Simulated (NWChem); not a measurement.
```json
[
 {"": "A", "SMILES": "C[Te]I", "formula": "CH3ITe", "geometry optimised at": "PBE-D3(BJ)/def2-SVP"},
 {"": "B", "SMILES": "CC[SiH2]N", "formula": "C2H9NSi", "geometry optimised at": "PBE0/def2-SVP"},
 {"": "C", "SMILES": "[OH][Bi]([OH])[TeH]", "formula": "BiH3TeO2", "geometry optimised at": "PBE0/def2-SVP"},
 {"": "D", "SMILES": "O[SiH](O)[SeH]", "formula": "SiH4SeO2", "geometry optimised at": "PBE0/def2-SVP"}
]
```

### Question
Rank by vertical ionisation energy (ΔSCF), lowest first, as NWChem gives it at Hartree-Fock/def2-SVP; def2 core potentials past Kr. Flexible species stand in one conformer each, which need not be the lowest.

### Answer
A (7.48 eV), C (7.73 eV), B (8.45 eV), D (8.75 eV)
